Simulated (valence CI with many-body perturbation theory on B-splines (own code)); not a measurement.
Results of a calculation; reference values are marked as such.
## Run record, Og95+

Method: relativistic CI+MBPT: five valence electrons over a frozen Dirac-Fock core [Ar], radial functions for each j: 6 s, 6 p, 5 d, 5 f, 1 g, with the one-electron correlation potential Σ1 (screened to all orders), the two-electron term Σ2, the three-electron term Σ3, Breit, model QED; selected single and double excitations, second order for the rest, scaled by the run's own slope (own B-spline code, finite nucleus).

Command, and the settings that its task file holds:

```sh
python run_cv.py task.json out
```

```
atom Og  Z=118  mass_number=295  rms_radius_fm=6.1352
core [Ar]
valence 3d5
avg = 1
basis = S
breit = 1
cap = 10000
capref = 1200
cscale = 1
de = 0.0
dress = 0
eps = 2e-08
extrap = 1
h = 0.27
hh = 1
l2 = 3
lcore = 6
maxit = 60
n2 = 5
natural = 1
nlev = 21
nno = [3, 3, 3, 3, 1]
nroot = 26
nsp = [3, 3, 2, 2, 0]
pt2 = 1
qed = 1
rpa = 1
s1 = 3
s2 = 1
s3 = 1
screen = 1
tol = 2e-05
whole = 1
```

It took 16 s on 1 thread of Arm Neoverse V1, on a shared host.

Log. The first blocks belong to the next ion, which gives the ionisation energy. Fields: 2J, parity (1 odd), roots, reference size, generating configurations, candidates as configurations/state functions, variational space P, stored matrix elements, Davidson steps; e2 is the range of second-order energies in hartree. The first line gives the box (bohr), its intervals, the orbitals and the steps of their self-consistent field. Window is the range of levels sought, series limit the energy at which the first omitted orbital would enter, core excitation an estimate of the first excitation out of the core, left out the lowest levels not solved, and shifts from estimates the range by which levels moved from their first estimate, all in cm⁻¹.

```
rmax 1.2 intervals 53 orbitals 40 references ['3d5', '3d4 4s', '3d4 4p'] scf 3 t 0.8
2J=0 par=0 roots 2 ref 17 generators 2 cand 1145/2051 P 571/1000 nnz 0 it 0
2J=0 par=0 roots 2 ref 17 generators 3 cand 587/1068 P 1023/1868 nnz 0 it 4
   second order: generators 4 cand 135/200 e2 -0.00000 -0.00000
reference levels 556, estimated 9, window 3850705 1/cm; series limit 78501500, core excitation 4813381
2J=5 par=0 roots 2 ref 81 generators 3 cand 1371/16538 P 355/3603 nnz 3.7e+06 it 4
2J=5 par=0 roots 2 ref 81 generators 4 cand 1262/15509 P 874/9993 nnz 2.4e+07 it 5
   second order: generators 5 cand 1521/28135 e2 -0.00026 -0.00005
left out: unestimated 5636805, estimated 5047262, shifts from estimates 0 to 0
operators 1.2
```

The Davidson iterations converged. The settings are bad on purpose, so the numbers may not be properties of the ion.

No measured spectrum was set against this ion. As an estimate, large intervals hold to a few tenths of a per cent, small ones and those within an open d or f shell to about a per cent. The list stops below the first excitations out of the core. Only levels of the ground parity were solved; by the run's estimate the other parity begins above the list, which can be wrong where configurations are misplaced. The start configuration was taken from a lighter ion of the sequence.

| Property | Result |
| --- | --- |
| Valence energy | -2973.082 hartree |
| Ionisation energy | 15154 eV |
| Reference configurations for the orbitals | 3d5, 3d4 4s, 3d4 4p |
| Radial orbitals | 40 |
| Box radius | 1.194 bohr |
| Largest variational space | 9993 |
| Lowest levels | (3d3/2^4 3d5/2) J=5/2 0.0 cm⁻¹ |

Levels are named by their leading jj configuration (3d3/2^4 stands for four electrons in 3d with j = 3/2), which in mixed levels can hold well under half, so a name can repeat and another be missing.
